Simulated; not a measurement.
Species: H2ClSi, SMILES `[SiH2]Cl` (charge 0, multiplicity 2), formula H$_{2}$ClSi.

### Question
How many basis functions does frozen-core CCSD(T)/def2-TZVPP // PBE0-D4/def2-TZVP use, how many core orbitals are frozen, and how many electrons are correlated?

### Answer
112 basis functions and 10 frozen orbitals, which leaves 13 correlated electrons. Core time is of the order of seconds.
